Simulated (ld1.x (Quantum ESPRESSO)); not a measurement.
## Fr: RRKJ pseudisation with LDA (PZ), fully relativistic reference atom.

| Item | Value |
| --- | --- |
| Element | francium |
| Generator | ld1.x (Quantum ESPRESSO) 7.5 |
| Type | norm-conserving RRKJ (Kleinman–Bylander form) |
| Functional | LDA (PZ) |
| Relativity | fully relativistic |
| Frozen core | [Xe] 4f14 5d10 6s2 |
| Valence charge | 7 |
| Reference configuration | 6p6 6d0 7s0 7p1 |
| Partial waves | 6p (bound): rc 2.62 bohr; 6d (bound, empty): rc 3.18 bohr; 7s (bound, empty): rc 3.10 bohr |
| Local potential | the s channel |
| Core correction | none |
| rho0 | 0.001 |

Open shells are filled in proportion to 2j + 1 (rel_dist='average').

Occupied shells without a wave of their own: 7p. They enter only through the test configuration that unscreens the potential.

Poles of the logarithmic derivatives, all-electron (AE) and pseudo (PS). s: poles at -2.1, 2.2 (AE) and 0.2, 3.3 (PS) Ry. p1/2: poles at -1.1, 3.1 (AE) and -1.1, 4.6 (PS) Ry. p3/2: poles at -0.6, 3.8 (AE) and -0.6, 4.4 (PS) Ry. d3/2: poles at 1.0 (AE) and 1.1 (PS) Ry. d5/2: poles at 1.1 (AE) and 1.2 (PS) Ry. Test radius 3.46 bohr.

* Cutoffs needed: 18 Ry and 25 Ry (the cutoffs (Ry, on a coarse ladder) from which the occupation-weighted sum of valence levels, in a spherical-Bessel basis at the reference potential, stays within 10 and 1 mRy of its value at 400 Ry)
* Ghost test: no extra level below or beside the all-electron valence levels (p1/2, p3/2, d3/2, d5/2, s, f tested) (spherical-Bessel basis up to 400 Ry, 20 bohr box)
* Largest excitation error: +474 meV (all-electron minus pseudo) for 6p5 6d0 7s1 7p0, out of 6 test configurations

The calculation behind this took 1.9 s (wall time) on one thread (processor not recorded).
